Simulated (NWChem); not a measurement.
# CH$_{4}$BClF$_{2}$O; SMILES of its parts CO.FB(F)Cl

```xyz
10

B      0.5120    -0.2725     0.0759
F      0.8275     0.1235     1.3325
F      1.5678    -0.5853    -0.7075
Cl    -0.9256    -1.3755    -0.0275
C     -0.9393     1.9639     0.0231
O      0.0013     1.1319    -0.6622
H     -0.5051     2.3609     0.9507
H     -1.7916     1.3157     0.2572
H     -1.2561     2.7712    -0.6494
H      0.7944     1.6163    -0.9364
```
Atoms are numbered in this order, from 1.

Computed with NWChem. Medium grid unless said otherwise, to which SCAN and Minnesota functionals are sensitive. All runs use the structure optimised with PBE0/def2-SVP. Hybrids' shares of exact exchange are those that their runs print; pure functionals count as 0. The functionals differ in more than this share.

| row | share of exact exchange | highest occupied level (eV) |
|---|---|---|
| PBE/def2-SVP | 0.00 | -6.68 |
| LDA (Slater exchange, VWN5)/def2-SVP | 0.00 | -6.79 |
| B3LYP/def2-SVP | 0.20 | -7.87 |
| PW6B95/def2-SVP | 0.28 | -8.31 |
| M05-2X/def2-SVP | 0.56 | withheld |

Fit a straight line of the last column on the one before it, predict the withheld value, and compare with the run.


1. Means of the 4 shown rows: x = 0.120, y = -7.412. Slope Σ(x − x̄)(y − ȳ)/Σ(x − x̄)² = -0.3428/0.06080 = -5.638; intercept -6.736.
2. The shown rows scatter about the line by 0.039 (root mean square); the largest residual is +0.06, at PBE/def2-SVP.
3. At x = 0.56 (M05-2X/def2-SVP; beyond the shown range) the line gives -9.89.
4. The run gives -9.72, +0.17 from the line, 4.3 times the scatter.
